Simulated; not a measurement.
Reaction (ligand exchange at the Si–N bond): `BN([SiH3])[SiH2]C` + `OC(F)F` → `C[SiH2]OC(F)F` + `BN[SiH3]`

Gas-phase electronic energies from the program, PBE0-D4/def2-TZVP geometries. CCSD(T)/CBS adds triple-zeta CCSD(T) − MP2 to the extrapolated MP2 energy (def2 sets, frozen cores). Functionals use def2-TZVPP. One conformer a species, not always the lowest.

`BN([SiH3])[SiH2]C`:

Z-matrix (Å, degrees):
```
Si
N 1 1.749
H 1 1.487 2 109.5
H 1 1.486 2 110.4 3 118.7
H 1 1.482 2 108.9 3 -120.4
Si 2 1.761 1 119.8 3 -53.0
B 2 1.407 1 122.2 3 126.5
C 6 1.860 2 111.3 1 109.1
H 6 1.490 2 106.2 1 -11.0
H 6 1.485 2 109.1 1 -128.2
H 7 1.203 2 119.2 1 179.6
H 7 1.199 2 120.6 1 -0.5
H 8 1.093 6 110.8 2 -59.2
H 8 1.092 6 110.5 2 60.9
H 8 1.093 6 110.6 2 -179.3
```

`OC(F)F`:

```xyz
6

O    -0.956   -0.404    0.330
C     0.232    0.201    0.144
F     0.200    1.038   -0.922
F     1.209   -0.699   -0.125
H    -1.181   -0.901   -0.467
H     0.495    0.765    1.040
```

`C[SiH2]OC(F)F`:

Z-matrix (Å, degrees):
```
C
Si 1 1.853
H 1 1.092 2 110.8
H 1 1.094 2 110.0 3 -119.5
H 1 1.091 2 110.9 3 120.6
O 2 1.674 1 112.0 3 -56.0
H 2 1.481 1 111.7 3 59.1
H 2 1.487 1 111.3 3 -177.6
C 6 1.341 2 127.2 1 -77.6
F 9 1.365 6 111.0 2 29.9
F 9 1.344 6 109.2 2 147.4
H 9 1.095 6 113.4 2 -91.4
```

`BN[SiH3]`:

Z-matrix (Å, degrees):
```
Si
N 1 1.745
H 1 1.487 2 110.4
H 1 1.480 2 107.6 3 -120.5
H 1 1.487 2 110.4 3 119.0
B 2 1.399 1 126.7 3 120.4
H 2 1.011 1 116.7 3 -59.6
H 6 1.198 2 119.6 1 -180.0
H 6 1.198 2 119.0 1 -0.0
```

```tsv
species	r2SCAN energy (Eh)
`BN([SiH3])[SiH2]C`	-702.71648
`OC(F)F`	-314.22919
`C[SiH2]OC(F)F`	-644.25640
`BN[SiH3]`	-372.70529
```

Problem. Work out ΔE.

Solution. ΔE = (-644.25640) + (-372.70529) − (-702.71648) − (-314.22919) = -0.01602 Eh = -42.1 kJ/mol. CCSD(T)/CBS gives -37.3 kJ/mol.

Largest T1 diagnostic among the species: 0.012.

In def2-TZVPP, CCSD(T) changes the Hartree–Fock value by +16.2 kJ/mol (the triples alone add +2.6 kJ/mol) and MP2 changes it by +17.8 kJ/mol. The D4 term adds +8.7 kJ/mol with B3LYP and +4.8 kJ/mol with PBE0; it sums over pairs of atoms, weighted by their polarisabilities, and B3LYP, whose exchange is more repulsive, gets the larger term.

B3LYP here is the variant with VWN-RPA as its local correlation; programs differ in this.

Wall times of runs on species here (6 to 15 atoms): PBE0-D4/def2-TZVPP single point (4 runs), 1 to 3.7 s each on 2 to 4 threads, plus one NVIDIA H100 GPU for one of the runs; PBE0-D4/def2-TZVP relaxation (4 runs), 9 to 41 s each on 2 to 4 threads, plus one NVIDIA H100 GPU for one of the runs; CCSD(T)/def2-TZVPP single point (4 runs), 5.5 s to 7 min each on 2 to 4 threads, plus one NVIDIA H100 GPU for one of the runs; PBE0-D4/def2-TZVP vibrational analysis (3 runs), 32 to 90 s each on 2 to 4 threads, plus one NVIDIA H100 GPU for one of the runs. They ran on various AMD EPYC and Arm Neoverse processors (where recorded). Some hosts and some GPUs were shared with other jobs. The program was a development build.
